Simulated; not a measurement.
Problem. Md VI, 96 electrons, occupied as [Rn] 5f10. Calculated with a radial shooting solver on a logarithmic mesh with Libxc functionals: non-relativistic Kohn-Sham, PBE, spin-unpolarised, spherical densities, point nucleus; relativity is left out, which matters for an element this heavy. Some entries of the table are withheld. Estimate them.

| orbital | occ. | eigenvalue (hartree) | <1/r> (bohr^-1) |
|---|---|---|---|
| 1s | 2 | -4483.900 | 100.4 |
| 2s | 2 | -794.4849 | 23.91 |
| 2p | 6 | (1) | (2) |
| 3s | 2 | -208.1149 | 9.497 |
| 3p | 6 | -196.4835 | 9.467 |
| 3d | 10 | -174.7481 | 9.430 |
| 4s | 2 | -56.75326 | 4.384 |
| 4p | 6 | -51.20121 | 4.314 |
| 4d | 10 | -40.80047 | (3) |
| 4f | 14 | -26.24671 | 3.974 |
| 5s | 2 | -14.30344 | 2.101 |
| 5p | 6 | -12.01523 | 2.015 |
| 5d | 10 | -7.93246 | 1.825 |
| 6s | 2 | -3.61949 | 0.9235 |
| 5f | 10 | -3.00762 | 1.420 |
| 6p | 6 | -2.92170 | 0.8403 |

Solution. 
(1) 2p eigenvalue (hartree): -771.1965
(2) 2p <1/r> (bohr^-1): 23.96
(3) 4d <1/r> (bohr^-1): 4.177

Run time: the run behind this took 0.13 s of wall time on one thread (processor not recorded).
